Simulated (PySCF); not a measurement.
# Checking a proposed structure

A compound C7H9F3O gives the data below (simulated from a calculation) and was assigned the structure `C=CC(=C)[C@H](OC)C(F)(F)F`.

$^{13}$C{$^{1}$H} NMR (computed): δ 168.0 (C), 140.8 (CH), 133.8 (C), 127.2 (CH2), 119.4 (CH), 70.1 (CH2), 40.9 (CH2).

$^{1}$H NMR (400 MHz, computed): δ 6.08 (m, 1H), 6.00 (m, 1H), 5.78 (m, 1H), 5.51 (m, 1H), 4.55 (s, 2H), 3.15 (d, 2H), 0.42 (br s, 1H).

- NMR shieldings at PBE0/pcSseg-1/GIAO
- GFN2-xTB geometry
- code: PySCF 2.14.0 with density-fitted response routines
- one conformer, in vacuum, non-relativistic Hamiltonian, equivalent nuclei averaged

Shifts are taken against calculated references (same method and geometry level): $^{1}$H (σ = 31.72 ppm), $^{13}$C (σ = 186.93 ppm) against TMS.

Q: Compare with the shifts computed for the proposed structure, pairing carbons in order of shift.

A: Atoms are numbered as in `[CH2:1]=[CH:2][C:3](=[CH2:4])[C@H:5]([O:6][CH3:7])[C:8]([F:9])([F:10])[F:11]`; H(Xn) means a hydrogen on atom n.

```csv
atom,computed for proposal,given list,difference
C3,148.6,168.0,-19.4
C2,145.5,140.8,+4.7
C8,134.3,133.8,+0.5
C4,131.3,127.2,+4.1
C1,120.1,119.4,+0.7
C5,80.5,70.1,+10.4
C7,61.5,40.9,+20.6
```

The rms difference is 11.6 ppm and the largest +20.6 ppm at C7 (methyl carbon bonded to O). The carbon types in order of shift don't match either: C, CH, C, CH2, CH2, CH, CH3 for the proposal against C, CH, C, CH2, CH, CH2, CH2 in the data. The proposal doesn't fit.

Q: Which isomer fits?

A: SMILES C=CC/C(=C\C(F)(F)F)CO.

1. Carbon types of the structure: 2 × C, 2 × CH, 3 × CH2, leaving 1 H on heteroatoms.
2. δC 140.8, 119.4: alkene CH; an sp2 carbon of a C=C bond.
3. δC 133.8: CF3 carbon; 3 electronegative neighbours deshield it.
4. δC 127.2: terminal =CH2 carbon; an sp2 carbon of a C=C bond.
5. δC 70.1: allylic sp3 CH2 bonded to O; the inductive effect lowers its shielding.

This is the structure that produced the data.

OH/NH shifts are gas-phase values; hydrogen bonding in solution moves them, usually downfield. Splittings by $^{19}$F in the carbon and heteronuclear signals aren't shown, as no couplings were computed. Shifts are as computed. Against solution values, carbons near 30 ppm lie about +3 ppm off and those near 130 ppm about +5 ppm. Of 1211 compounds with measured shifts, 218 miss one by over three times the rms of a fit or turn the order of signals round; such compounds aren't used in these exercises. No couplings were computed; multiplicities are counted from neighbouring protons, with m where these are inequivalent, close in shift, in a saturated or five-membered ring or joined by F or P, and br s for small geminal =CH2 splittings.

Time and hardware: of two timed runs behind this (PBE0/pcSseg-1 NMR shielding; inputs of 20 atoms), the shorter took 43 s of wall time and the longer 49 s, on one thread of Arm Neoverse V2 (where recorded). Some hosts were shared with other jobs.
